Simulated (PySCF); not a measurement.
**Ionisation energy of Bk⁶⁰⁺ by level of theory**

Bk⁶⁰⁺ [Kr] 4d1 [4d3/2^1, M_J = 3/2] → Bk⁶¹⁺ [Kr], as a difference of total energies. All numbers are calculated (PySCF 2.14, the two-component X2C-1e Hamiltonian, in an even-tempered Gaussian basis (16 s from 11 bohr⁻², ratio 2.8; 14 p from 14 bohr⁻², ratio 2.8; 9 d from 14 bohr⁻², ratio 2.8; 3 f from 49 bohr⁻², ratio 3)). Correlated levels: [Ar] 3d10 frozen; the 90 highest virtual spinors dropped. "Screened" scales the spin-orbit matrix elements by Boettger's factors to mimic the two-electron term; Breit and QED terms are absent.

```
                    method  ionisation energy (eV)
           GHF (spin-free)                  3829.3
          GMP2 (spin-free)                  3829.0
 GHF (screened spin-orbit)                  3876.5
GMP2 (screened spin-orbit)                  3876.4
```

Breit and QED terms and the two-electron picture change are absent.

The spin-free rows lack the spin-orbit shift.

For comparison: 3877 ± 10 eV (theoretical estimate listed by NIST; NIST Atomic Spectra Database, ionization energies).
